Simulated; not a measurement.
A geometry optimisation was started from the structure below. [H9Si4]+ (intended: bonds 9 H–Si, 3 Si–Si), torsions set: Si1-Si2-Si3-Si4 = 0 deg, Si2-Si3-Si4-H11 = 120 deg.

```xyz
13

Si     1.9065     1.7192    -0.0985
Si    -0.2934     1.4003    -0.8716
Si    -1.4708    -0.5951    -0.2995
Si    -0.2293    -2.0746     1.0334
H      2.8506     0.6201     0.1391
H      2.7327     2.8710     0.3142
H     -0.8859     2.6634    -0.3757
H     -0.0385     1.6582    -2.3045
H     -2.7237    -0.0569     0.2565
H     -1.8658    -1.0730    -1.6376
H     -0.9477    -2.2692     2.2893
H     -0.1379    -3.3401     0.2957
H      1.1035    -1.5233     1.2594
```
Charge +1, spin multiplicity 1.

Method: PBE0/def2-TZVP, restricted.

After 55 energy evaluations the energy has fallen by 29.7 kcal/mol and it rearranges. Against the intended bonding: Newly counted as bonds: Si1–H13 (3.61 → 1.64 Å). The end point (C1): minimum.

Final geometry:
Bond lengths (Å): Si1–Si2 2.351, Si1–H5 1.480, Si1–H6 1.480, Si1–H13 1.641, Si2–Si3 2.345, Si2–H7 1.482, Si2–H8 1.480, Si3–Si4 2.352, Si3–H9 1.480, Si3–H10 1.482, Si4–H11 1.480, Si4–H12 1.480, Si4–H13 1.641; angles (°): Si2–Si1–H5 116.6, Si2–Si1–H6 123.9, Si2–Si1–H13 103.9, H5–Si1–H6 113.5, H5–Si1–H13 95.7, H6–Si1–H13 94.6, Si1–Si2–Si3 93.5, Si1–Si2–H7 107.6, Si1–Si2–H8 109.9, Si3–Si2–H7 111.9, Si3–Si2–H8 117.7, H7–Si2–H8 113.9, Si2–Si3–Si4 93.7, Si2–Si3–H9 117.6, Si2–Si3–H10 112.0, Si4–Si3–H9 109.8, Si4–Si3–H10 107.6, H9–Si3–H10 113.9, Si3–Si4–H11 116.7, Si3–Si4–H12 123.8, Si3–Si4–H13 104.1, H11–Si4–H12 113.5, H11–Si4–H13 95.5, H12–Si4–H13 94.8, Si1–H13–Si4 129.2.

Bonds are judged by distance (1.2 times the sum of covalent radii, 1.32 for bridging hydrogen, 1.5 where pieces are held stiffly; atoms across a flat four-ring of two O, N, S or halogen bridges, and doubly bridged s-block atoms, are not joined).
